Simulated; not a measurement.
Coulomb parameter of the 6d shell of the rutherfordium ion Rf2+ in the model configuration [Rn] 5f14 6d1 7s1, as a second difference U = [E(n + 0.5) + E(n - 0.5) - 2 E(n)] / (0.5)^2 with all orbitals relaxed. "Bare": the charge of the atom changes with n. "Screened": the 7s shell takes up the change at fixed total charge, which measures U(6d,6d) + U(7s,7s) - 2 U(6d,7s). All-electron calculation, scalar-relativistic Kohn-Sham, r2SCAN, spin-unpolarised, spherical densities, finite nucleus; meta-GGA in the generalised Kohn-Sham scheme; Fermi nuclear charge, rms radius 5.95 fm (estimated from 0.836 A^(1/3) + 0.57 fm). Program: a radial shooting solver on a logarithmic mesh with Libxc functionals. Estimate both.

Answer. U(bare) = 9.098 eV, U(screened by 7s) = -0.044 eV, against the Slater integral F0(6d,6d) = 10.842 eV with frozen orbitals.

Run times: 5 timed runs behind this took 0.17 to 0.19 s of wall time each (median 0.19 s), on one thread (processor not recorded).
